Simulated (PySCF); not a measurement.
## Working with the constants of AcBe

ROHF-CCSD(T) constants of AcBe, doublet, about 0.0 electrons in the 5f shell (Mulliken) (Ac ANO-RCC-VDZP, Be ANO-RCC-VDZP; spin-free X2C with a Gaussian nucleus (PySCF 2.14); masses 227.0277 and 9.0122 u):

* ωe: 267.6 cm⁻¹
* ωexe: 4.62 cm⁻¹
* Be: 0.20838 cm⁻¹
* αe: 0.00312 cm⁻¹
* D (centrifugal): 5.06e-07 cm⁻¹
* De to Ac (6d1 7s2) + Be: 0.463 eV

**Question.** Give the vibrational terms G(v) and spacings up to v = 3.

**Answer.** G(v) = ωe(v+½) − ωexe(v+½)².

```json
{"v": "0", "G(v) (cm⁻¹)": "133", "G(v) − G(v−1)": "", "Bv (cm⁻¹)": "0.2068"}
{"v": "1", "G(v) (cm⁻¹)": "391", "G(v) − G(v−1)": "258", "Bv (cm⁻¹)": "0.2037"}
{"v": "2", "G(v) (cm⁻¹)": "640", "G(v) − G(v−1)": "249", "Bv (cm⁻¹)": "0.2006"}
{"v": "3", "G(v) (cm⁻¹)": "880", "G(v) − G(v−1)": "240", "Bv (cm⁻¹)": "0.1975"}
```

**Question.** How well does the Morse estimate ωe²/(4ωexe) reproduce De, and what is D0?

**Answer.** It gives 0.480 eV, 104 % of the computed De. D0 = De − G(0) = 0.463 − 0.016 = 0.447 eV.

Correlated steps freeze 34 core orbitals. Correlated levels converge slowly with the basis: in double zeta they bind strong bonds too weakly, by up to about 1 eV, and carry superposition errors of some tenths. Spin–orbit coupling is left out, which matters for elements this heavy, above all for dissociation energies. With d or f electrons several states lie close, and the lowest PBE0 determinant need not be the measured ground state.
